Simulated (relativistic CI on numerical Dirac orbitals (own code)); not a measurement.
# Energy levels of Lr102+

These numbers are calculated, not measured: Dirac equation for one electron, model QED (radiative potential, 1s self-energy scaled to tabulated hydrogen-like ionisation energies) (own radial code, finite nucleus).

Configuration list: 1s, 2s, 2p, 3s, 3p, 3d, 4s, 4p, 4d, 4f, 5s, 5p, 5d, 5f, 5g, 6s, 6p, 6d. Levels of other configurations are missing.

The lowest level is 1s ²S1/2, with 100 % of that term; Hund's rules for 1s give ²S with J = 1/2, in agreement.

| No. | Configuration | Term | J | E (Ry) | % | Landé g | Lifetime (s) |
| --- | --- | --- | --- | --- | --- | --- | --- |
| 1 | 1s | ²S | 1/2 | 0.0 | 100 | 1.553 |  |
| 2 | 2p | ²P° | 1/2 | 9368.0 | 100 | 0.547 | 1.34e-17 |
| 3 | 2s | ²S | 1/2 | 9380.4 | 100 | 1.884 |  |
| 4 | 2p | ²P° | 3/2 | 9958.2 | 100 | 1.256 | 1.68e-17 |
| 5 | 3p | ²P° | 1/2 | 11295.3 | 100 | 0.616 | 5.14e-17 |
| 6 | 3s | ²S | 1/2 | 11299.0 | 100 | 1.952 | 4.50e-16 |
| 7 | 3d | ²D | 3/2 | 11471.0 | 100 | 0.764 | 1.06e-16 |
| 8 | 3p | ²P° | 3/2 | 11471.4 | 100 | 1.299 | 5.23e-17 |
| 9 | 3d | ²D | 5/2 | 11512.1 | 100 | 1.168 | 1.31e-16 |
| 10 | 4p | ²P° | 1/2 | 11942.4 | 100 | 0.639 | 1.27e-16 |
| 11 | 4s | ²S | 1/2 | 11943.9 | 100 | 1.975 | 7.38e-16 |
| 12 | 4d | ²D | 3/2 | 12015.2 | 100 | 0.780 | 2.36e-16 |
| 13 | 4p | ²P° | 3/2 | 12015.4 | 100 | 1.314 | 1.20e-16 |
| 14 | 4f | ²F° | 5/2 | 12032.7 | 100 | 0.838 | 5.77e-16 |
| 15 | 4d | ²D | 5/2 | 12032.8 | 100 | 1.182 | 2.97e-16 |
| 16 | 4f | ²F° | 7/2 | 12040.9 | 100 | 1.125 | 6.20e-16 |
| 17 | 5p | ²P° | 1/2 | 12230.8 | 100 | 0.649 | 2.54e-16 |
| 18 | 5s | ²S | 1/2 | 12231.6 | 100 | 1.985 | 1.24e-15 |
| 19 | 5d | ²D | 3/2 | 12267.5 | 100 | 0.787 | 4.48e-16 |
| 20 | 5p | ²P° | 3/2 | 12267.6 | 100 | 1.322 | 2.31e-16 |
| 21 | 5f | ²F° | 5/2 | 12276.5 | 100 | 0.845 | 1.09e-15 |
| 22 | 5d | ²D | 5/2 | 12276.5 | 100 | 1.189 | 5.65e-16 |
| 23 | 5g | ²G | 7/2 | 12280.7 | 100 | 0.877 | 1.97e-15 |
| 24 | 5f | ²F° | 7/2 | 12280.7 | 100 | 1.132 | 1.18e-15 |
| 25 | 5g | ²G | 9/2 | 12283.1 | 100 | 1.100 | 2.03e-15 |
| 26 | 6p | ²P° | 1/2 | 12383.1 | 100 | 0.654 | 4.47e-16 |
| 27 | 6s | ²S | 1/2 | 12383.6 | 100 | 1.991 | 2.00e-15 |
| 28 | 6d | ²D | 3/2 | 12404.1 | 100 | 0.791 | 7.61e-16 |
| 29 | 6p | ²P° | 3/2 | 12404.1 | 100 | 1.325 | 3.96e-16 |
| 30 | 6d | ²D | 5/2 | 12409.3 | 100 | 1.192 | 9.60e-16 |

Energies count from the lowest computed level; ° marks odd parity; lifetimes are radiative, by E1, M1, E2, M2 decay to levels of this space only; some are left blank where a channel outside the calculation adds to the decay or the decay crosses a small, uncertain gap.

Time and hardware: a run of the calculation behind this took 1.5 s (wall time) on one thread (processor not recorded).
